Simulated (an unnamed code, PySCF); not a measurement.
Gas-phase reaction 3 R1 + R2 → 3 P1 + P2, each structure at its B3LYP-D3(BJ)/def2-TZVP stationary point, reached from a drawn start (curvature not checked).
P1, CH4 (SMILES C) (charge 0, multiplicity 1, Z-matrix in Å and degrees):
```
C
H 1 1.0893
H 1 1.0893 2 109.47
H 1 1.0893 2 109.47 3 -120.00
H 1 1.0893 2 109.47 3 120.00
```
R1: H2 (SMILES [H][H]), charge 0, multiplicity 1.
P2, SiH4 (SMILES [SiH4]) (charge 0, multiplicity 1, Z-matrix in Å and degrees):
```
Si
H 1 1.4803
H 1 1.4803 2 109.47
H 1 1.4803 2 109.47 3 120.00
H 1 1.4803 2 109.47 3 -120.00
```
R2: C3H10Si (SMILES C[SiH](C)C), charge 0, multiplicity 1.

P less R. No zero-point or thermal terms.

Frozen-core correlation throughout. CBS(a, b) extrapolates the correlation energy as X⁻³ and adds the Hartree–Fock energy of set b.

The values were computed with the unnamed code (Gaussian basis) for Hartree–Fock, density functionals and correlated methods; PySCF for M06-2X and the D3/D4 terms. All values are computed, each at the level named.

The comparison value is -78.1 kJ/mol (MP2/CBS(cc-pV(T+d)Z, cc-pV(Q+d)Z) + ΔCCSD(T)/cc-pV(T+d)Z). It is a level with limits of its own, not the exact answer.

Order these levels by how close they come to the comparison value for the reaction energy, closest first: PBE0/def2-TZVPP, BHLYP-D4/def2-TZVPP, M06-2X/def2-TZVPP, B3LYP/def2-TZVPP, HF/cc-pV(T+d)Z. Give each level's value less the comparison value.

M06-2X/def2-TZVPP (7.0 kJ/mol), PBE0/def2-TZVPP (-15.6 kJ/mol), BHLYP-D4/def2-TZVPP (-22.2 kJ/mol), B3LYP/def2-TZVPP (-34.1 kJ/mol), HF/cc-pV(T+d)Z (-66.8 kJ/mol)

The unnamed code is a first-principles code.
